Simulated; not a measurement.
All-electron atom: the californium ion Cf4+ in [Rn] 5f7.75 7p0.25 (fractional occupations, a model configuration). All-electron calculation, scalar-relativistic Kohn-Sham, exchange-only PBE, spin-unpolarised, spherical densities, finite nucleus; Fermi nuclear charge, rms radius 5.84 fm (estimated from 0.836 A^(1/3) + 0.57 fm). Program: a radial shooting solver on a logarithmic mesh with Libxc functionals.

Local quantities along the radius. ELF = 1/(1 + alpha^2) is the electron localisation function; alpha = (tau - tau_W)/tau_unif compares the Pauli kinetic energy density with that of the uniform gas; r v_xc is r times the local exchange-correlation potential (hartree bohr); -r V(r) is the screened charge that the Kohn-Sham potential presents (atomic units); s = |grad rho|/(2 (3 pi^2)^(1/3) rho^(4/3)) is the reduced gradient. tau is taken from the large components.

r (bohr),ELF,alpha,r v_xc,-r V(r),s
0.0005124,1.000,0.01498,-0.1417,97.70,1.337
0.0006014,1.000,0.01588,-0.1493,97.64,1.224
0.0007001,1.000,0.01688,-0.1573,97.56,1.128
0.0008215,1.000,0.01815,-0.1670,97.47,1.039
0.0009641,1.000,0.01968,-0.1783,97.36,0.9616
0.001131,1.000,0.02155,-0.1915,97.23,0.8950
0.001317,0.999,0.02373,-0.2058,97.09,0.8409
0.001546,0.999,0.02659,-0.2230,96.92,0.7931
0.001814,0.999,0.03022,-0.2423,96.72,0.7539
0.002112,0.999,0.03466,-0.2625,96.50,0.7243
0.002478,0.998,0.04078,-0.2857,96.24,0.7006
0.002908,0.998,0.04900,-0.3106,95.93,0.6845
0.003412,0.996,0.06033,-0.3368,95.57,0.6758
0.003973,0.994,0.07540,-0.3625,95.17,0.6742
0.004662,0.990,0.09822,-0.3898,94.70,0.6794
0.005471,0.983,0.1323,-0.4164,94.15,0.6915
0.006369,0.968,0.1814,-0.4402,93.56,0.7086
0.007474,0.936,0.2617,-0.4627,92.85,0.7300
0.008771,0.869,0.3887,-0.4819,92.03,0.7501
0.01029,0.745,0.5850,-0.4975,91.11,0.7582
0.01198,0.582,0.8475,-0.5094,90.11,0.7393
0.01406,0.424,1.165,-0.5205,88.92,0.6722
0.0165,0.342,1.386,-0.5355,87.58,0.5527
0.01921,0.350,1.364,-0.5670,86.15,0.4213
0.02254,0.442,1.125,-0.6290,84.50,0.3184
0.02645,0.583,0.8464,-0.7085,82.65,0.2820
0.03104,0.699,0.6564,-0.7856,80.58,0.3033
0.03614,0.746,0.5835,-0.8441,78.41,0.3557
0.04241,0.718,0.6262,-0.8820,75.90,0.4227
0.04977,0.598,0.8197,-0.8935,73.14,0.4718
0.05794,0.436,1.137,-0.8899,70.29,0.4554
0.06799,0.350,1.363,-0.9036,67.06,0.3434
0.07979,0.420,1.175,-0.9872,63.63,0.2230
0.09364,0.588,0.8377,-1.113,60.01,0.2059
0.109,0.693,0.6659,-1.204,56.36,0.2742
0.1279,0.672,0.6990,-1.231,52.35,0.3801
0.1501,0.494,1.012,-1.189,48.21,0.4466
0.1748,0.327,1.435,-1.142,44.17,0.3626
0.2051,0.380,1.278,-1.219,39.94,0.1868
0.2407,0.596,0.8226,-1.391,35.76,0.1693
0.2824,0.711,0.6372,-1.486,31.67,0.2802
0.3288,0.671,0.7003,-1.456,27.99,0.4240
0.3858,0.471,1.059,-1.325,24.39,0.5413
0.4528,0.302,1.519,-1.199,21.06,0.4653
0.5271,0.393,1.243,-1.231,18.21,0.2916
0.6186,0.598,0.8198,-1.338,15.48,0.2872
0.7259,0.625,0.7752,-1.351,12.97,0.3913
0.8519,0.518,0.9653,-1.285,10.79,0.4843
0.9917,0.427,1.158,-1.210,9.084,0.5107
1.164,0.441,1.125,-1.165,7.673,0.5105
1.366,0.528,0.9463,-1.127,6.617,0.5804
1.59,0.571,0.8669,-1.042,5.870,0.7544
1.866,0.507,0.9853,-0.8843,5.293,1.076
2.189,0.307,1.503,-0.7089,4.900,1.595
2.569,0.084,3.294,-0.6040,4.694,2.336
2.991,0.015,8.101,-0.5433,4.589,2.938
3.51,0.007,11.76,-0.4540,4.475,2.998
4.119,0.013,8.827,-0.3665,4.375,3.529
4.795,0.015,8.004,-0.3431,4.346,5.387
5.628,0.006,12.51,-0.2846,4.285,9.820
6.604,0.001,30.76,-0.1869,4.187,20.28
7.75,0.000,110.5,-0.09951,4.099,48.35

On this mesh the ELF has minima near r = 0.017, 0.068, 0.17, 0.45, 0.99 bohr, which separate the shells, and maxima near 0.036 (0.75), 0.11 (0.69), 0.28 (0.71), 0.73 (0.62), 1.6 (0.57).

The calculation behind this took 0.25 s of wall time on one thread of Arm Neoverse N1. The host was shared with other jobs, which can slow a run.
